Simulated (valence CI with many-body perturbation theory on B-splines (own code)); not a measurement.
## Level structure of Th XXVIII

Method: valence CI with perturbative core correlation (CI+MBPT): three valence electrons over a frozen Dirac-Fock core [Kr] 4d10 4f14, a basis of 11 s, 11 p, 10 d, 8 f, 5 g, 2 h functions for each j, with the one-electron correlation potential Σ1, the two-electron term Σ2, the three-electron term Σ3, Breit, model QED; selected CI, second order for the rest, scaled by the run's own slope (own B-spline code, finite nucleus).

The last digits are not significant, and no measured levels were compared; by estimate large intervals hold to a few tenths of a per cent, small ones and those within an open d or f shell to about a per cent. The list stops below the first excitations out of the core.

Levels 1 to 7 of 7, with energies above the lowest level, (5s^2 5p1/2) J=1/2. "Leading %" is the weight of the configuration and term that name the level; weights of strongly mixed levels are sums over their largest components and can fall short, so below about 35 % the name and the second component can differ from the true leading terms, or belong to a minority configuration. In the jj column 3d3/2^4 stands for four electrons in 3d with j = 3/2. Lifetimes count E1, E2, E3, M1 and M2 decay at the calculated energies, and are blank where another channel may lead or the interval is too uncertain; long ones can be off by a factor of two.

| No. | Configuration | Term | J | E (eV) | Leading % | Leading jj | Lifetime | g |
| --- | --- | --- | --- | --- | --- | --- | --- | --- |
| 1 | 5s2.5p | 2P° | 1/2 | 0.00 | 100 | 5s^2 5p1/2 (100 %) |  | 0.663 |
| 2 | 5s2.5p | 2P° | 3/2 | 60.73 | 99 | 5s^2 5p3/2 (99 %) | 856 ns | 1.332 |
| 3 | 5s.5p2 | 4P | 1/2 | 62.54 | 56 | 5s 5p1/2^2 (98 %) | 48.6 ps | 2.177 |
| 4 | 5s.5p2 | 4P | 3/2 | 115.65 | 91 | 5s 5p1/2 5p3/2 (99 %) | 265 ps | 1.656 |
| 5 | 5s.5p2 | 2D | 5/2 | 120.59 | 59 | 5s 5p1/2 5p3/2 (98 %) | 105 ps | 1.359 |
| 6 | 5s.5p2 | 2D | 3/2 | 127.10 | 63 | 5s 5p1/2 5p3/2 (96 %) | 4.02 ps | 0.989 |
| 7 | 5s.5p2 | 2P | 1/2 | 128.05 | 70 | 5s 5p1/2 5p3/2 (97 %) | 2.33 ps | 1.243 |

The ionisation energy to 5s2 1S_0 of the next ion comes out as 851.77 eV (NIST: 870 ± 40 eV (theoretical)). All 7 levels together are meant to be complete up to 140.33 eV.

The calculation behind this took 79 s on one thread of Intel Xeon Platinum 8488C (Sapphire Rapids). The host was shared with other jobs, which can slow a run.
